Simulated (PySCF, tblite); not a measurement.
Isomers of C7H9FOSi. All values are computed: GFN2-xTB (tblite) harmonic vibrations without scaling, gas phase. Errors from tens to a few hundred cm⁻¹ against measured bands are possible. Modes of hydrogen on silicon can be 10 to 20 % off. One conformer each.

Electronic energies: PBE0/pcSseg-1 single points on the GFN2-xTB geometries (PySCF, gas phase).

```
                        SMILES  electronic energy, lowest = 0 (kJ/mol)
           CO[Si@H](F)c1ccccc1                                     0.0
     C#CC1=COCC[C@H](F)[SiH2]1                                   537.0
           FCc1cccc(O[SiH3])c1                                   222.0
C=C1[C@@H](C#CC)[C@H]1O[SiH2]F                                   401.9
```

Q: How do GFN2-xTB zero-point energies change the relative energies?

A: 
```csv
SMILES,ZPE (kJ/mol),of it from modes above 1550 cm⁻¹,electronic (kJ/mol),"with ZPE, lowest = 0 (kJ/mol)",lowest mode (cm⁻¹),rings
CO[Si@H](F)c1ccccc1,369.1,178.3,0.0,0.0,20,1
FCc1cccc(O[SiH3])c1,355.7,169.1,222.0,208.6,17,1
C=C1[C@@H](C#CC)[C@H]1O[SiH2]F,353.0,180.2,401.9,385.8,12,1
C#CC1=COCC[C@H](F)[SiH2]1,358.1,176.8,537.0,525.9,44,1
```

The zero-point energies span 16.1 kJ/mol, from `C=C1[C@@H](C#CC)[C@H]1O[SiH2]F` to `CO[Si@H](F)c1ccccc1`. The order is unchanged.

Q: And how do the electronic energies of GFN2-xTB itself compare?

A: `CO[Si@H](F)c1ccccc1` 0.0; `FCc1cccc(O[SiH3])c1` 87.1; `C=C1[C@@H](C#CC)[C@H]1O[SiH2]F` 226.8; `C#CC1=COCC[C@H](F)[SiH2]1` 479.3 kJ/mol, lowest = 0. Against the energies above, taken from the same isomer `CO[Si@H](F)c1ccccc1`, the largest difference is 175.1 kJ/mol.

Wall-clock times with 19 atoms in the input: PBE0/pcSseg-1 NMR shielding in PySCF (4 runs), 43 to 98 s each. They ran on one thread of Arm Neoverse N1 or Arm Neoverse V1. The times give a sense of scale. The hosts were shared with other jobs, which can slow a run.
